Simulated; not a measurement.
The multiplicity was assumed; other spin states weren't computed. The geometry has D4h symmetry (within 0.05 Å) and had no frequency check at the DFT level, so a distortion to lower symmetry isn't ruled out.

B3LYP has the VWN-RPA correlation part, as in Gaussian. 

# Cu phthalocyanine (charge 0, multiplicity 2)

The numbers are results of an electronic-structure code with B3LYP-D3(BJ)/def2-SVP // PBE-D3(BJ)/def2-SVP, not measurements.

```yaml
highest_occupied_spin_orbital: -5.19 eV
dipole_moment: 0.00 D
charge on the central atom (Mulliken): 0.57 e
total_energy: -89975.05 eV
cost: roughly 11 core-minutes
```

Bond lengths (Å): Cu1–N2 1.977, Cu1–N16 1.977, Cu1–N30 1.977, Cu1–N44 1.977, N2–C4 1.380, N2–C5 1.380, N3–C4 1.329, N3–C19 1.329, C4–C6 1.464, C5–C7 1.464, C5–N45 1.329, C6–C7 1.417, C6–C8 1.402, C7–C9 1.402, C8–C10 1.403, C8–H12 1.100, C9–C11 1.403, C9–H13 1.100, C10–C11 1.415, C10–H14 1.101, C11–H15 1.101, N16–C18 1.380, N16–C19 1.380, N17–C18 1.329, N17–C33 1.329, C18–C20 1.464, C19–C21 1.464, C20–C21 1.417, C20–C22 1.402, C21–C23 1.402, C22–C24 1.403, C22–H26 1.100, C23–C25 1.403, C23–H27 1.100, C24–C25 1.415, C24–H28 1.101, C25–H29 1.101, N30–C32 1.380, N30–C33 1.380, N31–C32 1.329, N31–C47 1.329, C32–C34 1.464, C33–C35 1.464, C34–C35 1.417, C34–C36 1.402, C35–C37 1.402, C36–C38 1.403, C36–H40 1.100, C37–C39 1.403, C37–H41 1.100, C38–C39 1.415, C38–H42 1.101, C39–H43 1.101, N44–C46 1.380, N44–C47 1.380, N45–C46 1.329, C46–C48 1.464, C47–C49 1.464, C48–C49 1.417, C48–C50 1.402, C49–C51 1.402, C50–C52 1.403, C50–H54 1.100, C51–C53 1.403, C51–H55 1.100, C52–C53 1.415, C52–H56 1.101, C53–H57 1.101. Bond angles (°): N2–Cu1–N16 90.0, N2–Cu1–N30 180.0, N2–Cu1–N44 90.0, N16–Cu1–N30 90.0, N16–Cu1–N44 180.0, N30–Cu1–N44 90.0, Cu1–N2–C4 125.5, Cu1–N2–C5 125.5, C4–N2–C5 109.0, C4–N3–C19 123.4, N2–C4–N3 127.8, N2–C4–C6 109.0, N3–C4–C6 123.2, N2–C5–C7 109.0, N2–C5–N45 127.8, C7–C5–N45 123.2, C4–C6–C7 106.5, C4–C6–C8 132.3, C7–C6–C8 121.2, C5–C7–C6 106.5, C5–C7–C9 132.3, C6–C7–C9 121.2, C6–C8–C10 117.6, C6–C8–H12 120.4, C10–C8–H12 122.1, C7–C9–C11 117.6, C7–C9–H13 120.4, C11–C9–H13 122.1, C8–C10–C11 121.2, C8–C10–H14 119.6, C11–C10–H14 119.2, C9–C11–C10 121.2, C9–C11–H15 119.6, C10–C11–H15 119.2, Cu1–N16–C18 125.5, Cu1–N16–C19 125.5, C18–N16–C19 109.0, C18–N17–C33 123.4, N16–C18–N17 127.8, N16–C18–C20 109.0, N17–C18–C20 123.2, N3–C19–N16 127.8, N3–C19–C21 123.2, N16–C19–C21 109.0, C18–C20–C21 106.5, C18–C20–C22 132.3, C21–C20–C22 121.2, C19–C21–C20 106.5, C19–C21–C23 132.3, C20–C21–C23 121.2, C20–C22–C24 117.6, C20–C22–H26 120.4, C24–C22–H26 122.1, C21–C23–C25 117.6, C21–C23–H27 120.4, C25–C23–H27 122.1, C22–C24–C25 121.2, C22–C24–H28 119.6, C25–C24–H28 119.2, C23–C25–C24 121.2, C23–C25–H29 119.6, C24–C25–H29 119.2, Cu1–N30–C32 125.5, Cu1–N30–C33 125.5, C32–N30–C33 109.0, C32–N31–C47 123.4, N30–C32–N31 127.8, N30–C32–C34 109.0, N31–C32–C34 123.2, N17–C33–N30 127.8, N17–C33–C35 123.2, N30–C33–C35 109.0, C32–C34–C35 106.5, C32–C34–C36 132.3, C35–C34–C36 121.2, C33–C35–C34 106.5, C33–C35–C37 132.3, C34–C35–C37 121.2, C34–C36–C38 117.6, C34–C36–H40 120.4, C38–C36–H40 122.1, C35–C37–C39 117.6, C35–C37–H41 120.4, C39–C37–H41 122.1, C36–C38–C39 121.2, C36–C38–H42 119.6, C39–C38–H42 119.2, C37–C39–C38 121.2, C37–C39–H43 119.6, C38–C39–H43 119.2, Cu1–N44–C46 125.5, Cu1–N44–C47 125.5, C46–N44–C47 109.0, C5–N45–C46 123.4, N44–C46–N45 127.8, N44–C46–C48 109.0, N45–C46–C48 123.2, N31–C47–N44 127.8, N31–C47–C49 123.2, N44–C47–C49 109.0, C46–C48–C49 106.5, C46–C48–C50 132.3, C49–C48–C50 121.2, C47–C49–C48 106.5, C47–C49–C51 132.3, C48–C49–C51 121.2, C48–C50–C52 117.6, C48–C50–H54 120.4, C52–C50–H54 122.1, C49–C51–C53 117.6, C49–C51–H55 120.4, C53–C51–H55 122.1, C50–C52–C53 121.2, C50–C52–H56 119.6, C53–C52–H56 119.2, C51–C53–C52 121.2, C51–C53–H57 119.6, C52–C53–H57 119.2.
Charge 0, spin multiplicity 2.
